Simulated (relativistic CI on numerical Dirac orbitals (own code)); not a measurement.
## One change at a time: Mt⁸¹⁺

Base calculation: Dirac-Coulomb-Breit CI, separate exchange-only KLI orbitals for each configuration, model QED, unscaled Slater integrals.

Configuration list (outside the closed core [Ne]): 3s2.3p6.3d10, 3s2.3p6.3d9.4s, 3s2.3p6.3d9.4p, 3s2.3p6.3d9.4d, 3s2.3p5.3d10.4s, 3s2.3p6.3d9.4f, 3s2.3p6.3d8.4s2, 3s2.3p5.3d10.4p, 3s2.3p6.3d8.4s.4p, 3s2.3p6.3d8.4s.4d, 3s2.3p6.3d9.5s, 3s2.3p5.3d10.4d, 3s2.3p6.3d8.4p2, 3s2.3p5.3d9.4s2, 3s2.3p5.3d10.4f, 3s2.3p6.3d9.5p, 3s2.3p6.3d8.4p.4d, 3s.3p6.3d10.4s, 3s2.3p6.3d9.5d, 3s2.3p5.3d9.4s.4p, 3s2.3p6.3d9.5f, 3s2.3p6.3d9.5g, 3s2.3p6.3d8.4d2, 3s2.3p5.3d9.4s.4d, 3s2.3p5.3d9.4p2, 3s.3p6.3d10.4p, 3s2.3p4.3d10.4s2, 3s2.3p6.3d9.6s, 3s.3p6.3d9.4s2, 3s2.3p5.3d10.5s, 3s2.3p6.3d9.6p, 3s2.3p5.3d9.4p.4d, 3s2.3p6.3d9.6d, 3s2.3p4.3d10.4s.4p, 3s.3p6.3d10.4d, 3s2.3p5.3d10.5p. Levels of other configurations are missing.

Variants: (1) configuration mixing switched off; (2) one mean potential for all configurations. Shifts of the energy above 3s2.3p6.3d10 1S_0, in eV, for the lowest level and the first level of each name with at least 55 % of one term (blank where a level changes its place among those of its configuration and J or its character, or is not in the variant):

```tsv
Level	Base	Δ(1)	Δ(2)
3s2.3p6.3d10 1S_0	0.00	0.00	0.00
3s2.3p6.3d9.4s 3D_3	3776.99	-1.27	-1.21
3s2.3p6.3d9.4s 1D_2	3780.78	-1.20	-1.22
3s2.3p6.3d9.4s 3D_1	4196.22	-1.45	-1.13
3s2.3p6.3d9.4s 3D_2	4198.14	-1.54	-1.13
3s2.3p6.3d9.4p 3F°_2	4391.56	-1.66	-1.19
3s2.3p6.3d9.4p 3F°_4	4818.38	-1.58	-1.19
3s2.3p6.3d9.4p 3D°_3	4827.52	-1.75	-1.20
3s2.3p5.3d10.4s 3P°_2	4861.43	-9.45	-1.98
3s2.3p5.3d10.4s 1P°_1	4869.10	-10.26	-1.98
3s2.3p6.3d9.4p 3P°_0	5233.21	-1.54	-1.10
3s2.3p6.3d9.4d 1P_1	5238.09	-0.98	-1.46
3s2.3p6.3d9.4d 3G_5	5240.65	-1.74	-1.46
3s2.3p6.3d9.4d 3D_3	5248.31	-1.58	-1.47
```

At this charge energies of transitions that change n are usually good to better than 1 %, and those within a shell (Δn = 0) to a few per cent.

Ionisation energy from the two ground configurations alone: base 11457.9 eV. The NIST ASD value (theoretical) is 11460 eV.

LS names give the leading component of a level, which can be under half, so a name can repeat, a term be missing and a line seem to break the LS rules.

Cost: 3 timed runs behind this needed 3.4 to 4.3 s of wall time each, on one thread (processor not recorded).
